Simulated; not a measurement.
Computed with an electronic-structure code on PBE0-D4/def2-TZVP structures; ΔE is electronic, products minus reactants. CCSD(T)/CBS is the MP2 limit (def2-TZVPP, def2-QZVPP) plus CCSD(T) − MP2 in def2-TZVPP, frozen cores. DFT in def2-TZVPP. B3LYP here is the variant with VWN-RPA as its local correlation; programs differ in this. Each species was taken in one conformer, which may not be the lowest.

Reaction (substitution at a C–C bond): `Cc1ccco1` + `O[SiH2][SiH](O)F` → `CO[SiH2][SiH](O)F` + `c1ccoc1`

```json
{"level": "PBE-D4", "ΔE (kJ/mol)": "77.2", "difference from CCSD(T)/CBS": "0.2"}
{"level": "PBE0-D4", "ΔE (kJ/mol)": "78.1", "difference from CCSD(T)/CBS": "1.1"}
{"level": "B3LYP-D4", "ΔE (kJ/mol)": "71.2", "difference from CCSD(T)/CBS": "-5.8"}
{"level": "B2PLYP", "ΔE (kJ/mol)": "72.5", "difference from CCSD(T)/CBS": "-4.5"}
{"level": "r2SCAN", "ΔE (kJ/mol)": "77.7", "difference from CCSD(T)/CBS": "0.7"}
{"level": "SCS-MP2/def2-TZVPP", "ΔE (kJ/mol)": "74.5", "difference from CCSD(T)/CBS": "-2.5"}
{"level": "CCSD/def2-TZVPP", "ΔE (kJ/mol)": "73.3", "difference from CCSD(T)/CBS": "-3.7"}
{"level": "MP2/def2-QZVPP", "ΔE (kJ/mol)": "82.3", "difference from CCSD(T)/CBS": "5.3"}
{"level": "HF/CBS(def2)", "ΔE (kJ/mol)": "61.6", "difference from CCSD(T)/CBS": "-15.4"}
{"level": "CCSD/CBS(def2)", "ΔE (kJ/mol)": "75.6", "difference from CCSD(T)/CBS": "-1.4"}
{"level": "CCSD(T)/CBS", "ΔE (kJ/mol)": "77.0", "difference from CCSD(T)/CBS": "0"}
```

Largest T1 diagnostic among the species: 0.013.

In def2-TZVPP, CCSD(T) changes the Hartree–Fock value by +12.3 kJ/mol (the triples alone add +1.4 kJ/mol) and MP2 changes it by +18.8 kJ/mol.

CCSD(T)/CBS has its own doubt, a few kJ/mol and more with outer-core shells, so smaller differences from it don't rank the levels.

Wall times of runs on species here (9 to 13 atoms): PBE-D4/def2-TZVPP single point (4 runs), 1.7 to 6 s each on 2 to 4 threads, plus one NVIDIA H100 GPU for one of the runs; PBE0-D4/def2-TZVP vibrational analysis (3 runs), 82 s to 4.6 min each on 2 to 4 threads, plus one NVIDIA H100 GPU for one of the runs. The processor was AMD EPYC 7R13 (where recorded). Some hosts and some GPUs were shared, and the program was a development build.
